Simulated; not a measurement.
B, 5 electrons, occupied as [He] 2s2 2p1.

Calculated with a radial shooting solver on a logarithmic mesh with Libxc functionals: Dirac Kohn-Sham, PBEsol, spin-unpolarised, spherical densities, point nucleus; open shells are shared between the two j in proportion to 2j + 1.

Energy parts (Ry):
total: -48.93946
kinetic: 48.73725
electron-nucleus: -113.42319
Hartree: 23.05636
exchange-correlation: -7.30989

Orbitals (lengths in bohr, moments of r in powers of bohr):
orbital,occ.,eigenvalue (Ry),<r^2>,small-component weight
1s1/2,2,-13.19645,0.1482,2.87e-04
2s1/2,2,-0.68803,4.628,2.76e-05
2p1/2,0.333333,-0.26146,6.874,1.94e-05
2p3/2,0.666667,-0.26123,6.880,1.94e-05

The highest occupied level is 2p3/2 at -3.554 eV. Summed over all electrons, <r^2> = 16.43 bohr^2, which gives a Langevin (diamagnetic) susceptibility term of -13 x 10^-6 cm^3/mol.

Timing: the run behind this needed 0.07 s on one thread (processor not recorded).
